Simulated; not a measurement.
Values are calculated unless marked as measured or tabulated.
Exchange energies: the exact (Fock) value of the Kohn-Sham orbitals and density-functional approximations, in hartree. Species: Li [He] 2s1; Mg [Ne] 3s2; Bi5+ [Xe] 4f14 5d10; Rb [Kr] 5s1. Code: a radial shooting solver on a logarithmic mesh with Libxc functionals. Model: non-relativistic Kohn-Sham, exchange-only PBE, spin-polarised, spherical densities, point nucleus. Every spin shell is full or empty, so the densities are truly spherical. Functionals are evaluated on that one density, not self-consistently.

functional        Li        Mg      Bi5+        Rb
exact       -1.76643  -15.9362  -364.783  -97.7680
LDA          -1.5281   -14.580   -350.96   -92.418
PBE          -1.7478   -15.881   -363.38   -97.366
PBEsol       -1.6695   -15.368   -358.17   -95.324
revPBE       -1.7724   -15.960   -363.70   -97.541
SOGGA        -1.6663   -15.361   -358.14   -95.308
APBE         -1.7762   -16.077   -365.49   -98.179
TPSS         -1.7751   -16.012   -363.07   -97.651
r2SCAN       -1.7692   -15.961   -364.03   -97.744

Time and hardware: 4 timed runs behind this took 0.07 to 0.25 s of wall time each, on one thread of Arm Neoverse V2. The hosts were shared, so the times are rough.
